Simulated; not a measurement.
Results of a calculation; reference values are marked as such.
Question: Neutral moscovium, [Rn] 5f14 6d10 7s2 7p3. Level of theory: non-relativistic Kohn-Sham, exchange-only PBE, spin-polarised, spherical densities, point nucleus (a radial shooting solver on a logarithmic mesh with Libxc functionals). Every spin shell is full or empty, so the densities are truly spherical. Functionals are evaluated on that one density, not self-consistently. Rank these exchange functionals by their error against the exact value of the orbitals, and give that value: LDA, PBEsol, WC, AM05, B86b, EV93, revTPSS, r2SCAN, MS2, Tao-Mo, MVS.

Answer: Exact: -620.386 hartree. From best to worst, with 100 (|E| - |E exact|)/|E exact| (equal figures are ties): MVS -0.01, B86b -0.07, r2SCAN -0.29, WC -0.57, EV93 -0.63, MS2 -0.72, Tao-Mo -0.85, revTPSS -0.90, PBEsol -1.58, AM05 -3.12, LDA -3.26.

Cost: the calculation behind this took 0.54 s of wall time on one thread (processor not recorded).
